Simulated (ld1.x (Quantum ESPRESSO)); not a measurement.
Configuration tests for Br (TM)

bromine (Br), norm-conserving Troullier–Martins (Kleinman–Bylander form), made with ld1.x (Quantum ESPRESSO) 7.5 (PBE, scalar-relativistic). Core [Ar] 3d10, reference 4s1 4p6. Waves: 4s (bound): rc 1.35 bohr; 4p (bound): rc 1.80 bohr. Local part: all-electron potential smoothed inside 1.25 bohr (lloc = -1). Core correction: none.

Energies are relative to the spin-unpolarised reference configuration 4s1 4p6; without spin polarisation the order of configurations can differ from experiment.

```tsv
valence configuration	charge	ΔE all-electron (eV)	error AE − PS (meV)
4s2 4p5	0	-12.371	+5.7
4s2 4p4	+1	0.183	-4.4
4s2 4p3	+2	22.943	+9.5
4s2 4p4.5	+0.5	-7.296	+0.6
4s2 4p2	+3	56.926	+213
4s1 4p5	+1	13.187	+0.7
4s2 4p5.3	-0.3	-14.334	+8.4
```

Levels in the configuration 4s2 4p3:

```tsv
level	all-electron (eV)	pseudo (eV)
4s	-41.838	-41.751
4p	-28.225	-28.140
```

Time and hardware: the calculation behind this took 1.6 s of wall time on one thread (processor not recorded).
